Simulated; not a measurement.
Task: These are the eigenvalues of the occupied orbitals of an atom or ion with whole-number occupations (eV). All-electron calculation, scalar-relativistic Kohn-Sham, LDA (Slater exchange, VWN5 correlation), spin-polarised, spherical densities, finite nucleus; Fermi nuclear charge, rms radius of each element as measured or else 0.836 A^(1/3) + 0.57 fm. Program: a radial shooting solver on a logarithmic mesh with Libxc functionals.

| orbital | eigenvalue |
|---|---|
| 1s | -118980.6 |
| 2s | -24798.29 |
| 2p | -21157.49 |
| 3s | -8476.499 |
| 3p | -7455.957 |
| 3d | -6599.482 |
| 4s | -4031.679 |
| 4p | -3652.947 |

Which element is it, and in what charge state? The configuration may be excited. Open shells, if any, are filled with parallel spins first.

Result: Z = 92, uranium, charge +56: U56+ in [Kr]. The list shows which subshells hold electrons but not how many an open one holds; the 1s level, -4372.5 hartree, gives Z - s = 93.5 by -(Z - s)^2/2, which with screening and relativity narrows Z to a few neighbours, and the depths of the outer levels then fix element, charge and occupations together.

The calculation behind this took 0.17 s (wall time) on one thread (processor not recorded).
